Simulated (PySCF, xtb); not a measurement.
(3E)-penta-1,3-diene (C₅H₈), SMILES C=C/C=C/C.

xtb with GFN2-xTB at its own geometry gives an orbital gap of 3.68 eV and a dipole moment of 0.71 D.

Coordinates come from a B3LYP-D3(BJ)/def2-SVP optimisation. The values are those of a single conformer.

**Question.** What does PySCF with PBE/def2-TZVP give? (Estimate from the structure and the level; the computed values follow.)

**Answer.** gap 3.88 eV (levels -5.48 and -1.61 eV), dipole 0.72 D.
